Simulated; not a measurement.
The numbers below are computed, except where a source is named.
Db8+, 97 electrons, occupied as [Rn] 5f11.

Code: a radial shooting solver on a logarithmic mesh with Libxc functionals. Model: Dirac Kohn-Sham, LB94 model potential, spin-unpolarised, spherical densities, finite nucleus; open shells fill j = l - 1/2 first; Fermi nuclear charge, rms radius 5.96 fm (estimated from 0.836 A^(1/3) + 0.57 fm).

Energy parts (eV):
kinetic: 1449270.91
electron-nucleus: -2895178.20
Hartree: 382226.47
(The LB94 potential has no energy functional, so no total or exchange-correlation energy is given.)

Orbitals (lengths in bohr, moments of r in powers of bohr; r(max) is where P^2 peaks):
| orbital | occ. | eigenvalue (eV) | r(max) |
|---|---|---|---|
| 1s1/2 | 2 | -161683.8 | 0.006211 |
| 2s1/2 | 2 | -31988.52 | 0.03905 |
| 2p1/2 | 2 | -31089.71 | 0.02646 |
| 2p3/2 | 4 | -23464.40 | 0.03730 |
| 3s1/2 | 2 | -8511.222 | 0.1114 |
| 3p1/2 | 2 | -8076.757 | 0.1020 |
| 3p3/2 | 4 | -6262.170 | 0.1231 |
| 3d3/2 | 4 | -5571.785 | 0.09360 |
| 3d5/2 | 6 | -5237.754 | 0.09898 |
| 4s1/2 | 2 | -2432.909 | 0.2470 |
| 4p1/2 | 2 | -2225.271 | 0.2415 |
| 4p3/2 | 4 | -1723.970 | 0.2809 |
| 4d3/2 | 4 | -1394.812 | 0.2673 |
| 4d5/2 | 6 | -1308.591 | 0.2778 |
| 4f5/2 | 6 | -876.0480 | 0.2293 |
| 4f7/2 | 8 | -851.3043 | 0.2339 |
| 5s1/2 | 2 | -683.3367 | 0.4955 |
| 5p1/2 | 2 | -594.1535 | 0.5024 |
| 5p3/2 | 4 | -455.7590 | 0.5797 |
| 5d3/2 | 4 | -324.3217 | 0.6063 |
| 5d5/2 | 6 | -304.0323 | 0.6292 |
| 6s1/2 | 2 | -206.7627 | 0.9999 |
| 6p1/2 | 2 | -176.0163 | 1.057 |
| 5f5/2 | 6 | -153.2492 | 0.7022 |
| 5f7/2 | 5 | -149.4168 | 0.7156 |
| 6p3/2 | 4 | -146.9070 | 1.236 |

The highest occupied level is 6p3/2 at -146.91 eV. The density falls to 0.001 e/bohr^3 at r = 2.66 bohr. Summed over all electrons, <r^2> = 33.23 bohr^2, which gives a Langevin (diamagnetic) susceptibility term of -26.3 x 10^-6 cm^3/mol. The electron density at the nucleus is 1.882e+07 e/bohr^3.

The calculation behind this took 0.24 s on one thread (processor not recorded).
